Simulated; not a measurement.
Basis-set extrapolation for C3H3ClMgO2 (`[Cl][Mg-]1[O]C=CC=[O+]1`) (PBE0-D4/def2-TZVP geometry, frozen core). Multiplicity 1, RHF reference. For Mg the program correlates outer-core shells too, which these sets cover unevenly, so the extrapolated numbers aren't a true limit.

|  | def2-TZVPP | def2-QZVPP |
| --- | --- | --- |
| HF | -924.475015 | -924.509800 |
| MP2 correlation | -1.304943 | -1.434715 |
| CCSD(T) correlation | -1.393695 | not run |

Energies in hartree. Use E(X) = E(∞) + A·exp(−7.88·√X) for Hartree–Fock and E(X) = E(∞) + B·X^(−2.97) for correlation, with X = 3 and 4, and add CCSD(T) minus MP2 of the smaller set to the MP2 limit.

What is the CCSD(T) energy at the basis-set limit?

HF limit: -924.509800 + (-0.034785) × 0.13774 = -924.51459. MP2 limit: -1.434715 + (-0.129772) × 0.74074 = -1.53084. Higher-order term: -1.393695 − (-1.304943) = -0.08875. Total: -926.13418 hartree, 166.6 kcal/mol below CCSD(T)/def2-TZVPP.

Wall times of runs on this molecule (10 atoms): PBE0-D4/def2-TZVPP single point, 6 s; MP2/def2-QZVPP single point, 38 s; PBE0-D4/def2-TZVP relaxation, 45 s; CCSD(T)/def2-TZVPP single point, 9.9 min. They ran on 4 threads of Arm Neoverse V1. The hosts were shared, and the program was a development build.
